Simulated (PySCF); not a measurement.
**At3 at several levels of theory**

Computed with PySCF 2.14.0 (density fitting, no spin-orbit coupling) at the geometry relaxed with TPSS:

```xyz
3
At3 (doublet)
At    0.0000    0.0000    3.0541
At    0.0000    0.0000    0.0000
At    0.0000    0.0000   -3.0541
```

```tsv
level	basis	state	HOMO (eV)	gap (eV)	charge on At1 (e)	dipole about the centre of mass (D)	largest force component (eV/Å)
TPSS	At def2-SVP with ECP60	doublet	-5.94	-0.05	-0.08	0.00	0.01
M06-L	the same	doublet	-5.74	-0.17	-0.09	0.00	0.35
PBE	the same	doublet	-5.83	-0.10	-0.08	0.00	0.01
BP86	the same	doublet	-5.97	-0.11	-0.08	0.00	0.06
```

HOMO and gap are taken over both spins. Charges are Mulliken's, which hang on the basis. The relaxation used the grid (50, 194), these runs (75, 302) or, all-electron (x2c bases, spin-free X2C Hamiltonian), (99, 590).

**Question.** What does CAM-B3LYP with At def2-SVP with ECP60 give here?

**Answer.** state doublet, HOMO (eV) -7.85, gap (eV) 2.77, charge on At1 (e) -0.13, dipole about the centre of mass (D) 0.01, largest force component (eV/Å) 0.32. Time: 6.5 s on 2 threads of Arm Neoverse V2, on a shared host, from an already converged density.

No frequency check is given that shows the relaxed geometry to be a minimum. Open shells may have lower solutions than the one found.

A gap near or under zero over both spins lies within a partly filled shell and is no excitation energy.
